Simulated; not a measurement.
The gradient vanishes at this geometry of AlH(OH)2.

```xyz
6

Al     0.4068     0.0000     0.1253
O     -0.4479     0.0000     1.6029
H     -1.4151     0.0000     1.6253
O     -0.4854     0.0000    -1.3376
H     -0.0447     0.0000    -2.1982
H      1.9865     0.0000     0.1823
```
Charge 0, spin multiplicity 1.

### Question
Minimum or saddle, according to PBE/def2-TZVP, restricted?

### Answer
Minimum. Harmonic wavenumbers (cm⁻¹): 226, 324, 364, 485, 566, 636, 674, 771, 894, 1929, 3795, 3802.
